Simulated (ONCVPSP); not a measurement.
Logarithmic derivatives: krypton, ONCV

ONCVPSP 4.0.1 input, shortened (lines: element, Z, core and valence counts, functional; n l f; lmax; l rc ep ncon nbas qcut; lloc lpopt rc5 dvloc0; l nproj debl; icmod fcfact rcfact), PBE, scalar-relativistic:

```
  Kr 36.00    6    2        4      upf
    1    0    2.00
    2    0    2.00
    2    1    6.00
    3    0    2.00
    3    1    6.00
    3    2   10.00
    4    0    2.00
    4    1    6.00
    2
    0    1.25    0.00    4    7    4.60
    1    1.65    0.00    3    6    4.10
    2    1.50    0.18    3    8    6.60
    0    5    1.25    0.00
    0    0    1.00
    1    3    2.50
    2    1    3.00
    1    0.75    0.00
```

The phase is arctan(r·R′/R) of the radial function R(r), unwrapped; energies in Ha, scanned from -2 to 5 Ha. A pole is an energy at which the radial function vanishes at the test radius. The pseudo phase is shifted by a multiple of π to meet the all-electron one at the reference energy, and phase errors are pseudo minus all-electron; the curves can meet again beyond the range given. Levels narrower than the energy grid can be missing from the lists of poles.

Question: For each channel, where are the poles, and over which energies does the pseudopotential scatter like the atom?

Answer:

| channel | radius (bohr) | reference energy (Ha) | poles, all-electron | poles, pseudo | unbroken range about the reference energy with phases within 0.05 rad | phase error 1 Ha above the reference energy (rad) |
| --- | --- | --- | --- | --- | --- | --- |
| s | 1.27 | -0.85 | none | 4.14 | below 4.6 | -0.005 |
| p | 1.68 | -0.34 | 1.94 | 1.94 | the whole range | +0.000 |
| d | 1.52 | 0.18 | 4.70 | none | below 4.0 | +0.009 |

Phases in the s channel:

| E (Ha) | all-electron | pseudo |
| --- | --- | --- |
| -1.98 | 0.245 | 0.231 |
| -1.62 | -0.036 | -0.044 |
| -1.26 | -0.331 | -0.334 |
| -0.90 | -0.595 | -0.595 |
| -0.54 | -0.805 | -0.806 |
| -0.18 | -0.964 | -0.967 |
| 0.18 | -1.082 | -1.088 |
| 0.54 | -1.173 | -1.181 |
| 0.90 | -1.243 | -1.254 |
| 1.26 | -1.300 | -1.313 |
| 1.62 | -1.345 | -1.361 |
| 1.98 | -1.384 | -1.402 |
| 2.34 | -1.416 | -1.438 |
| 2.70 | -1.444 | -1.469 |
| 3.06 | -1.469 | -1.497 |
| 3.42 | -1.491 | -1.523 |
| 3.78 | -1.511 | -1.547 |
| 4.14 | -1.529 | -1.571 |
| 4.50 | -1.546 | -1.594 |
| 4.86 | -1.562 | -1.618 |

Timing: the ONCVPSP run behind this needed 2.8 s on one thread (processor not recorded).
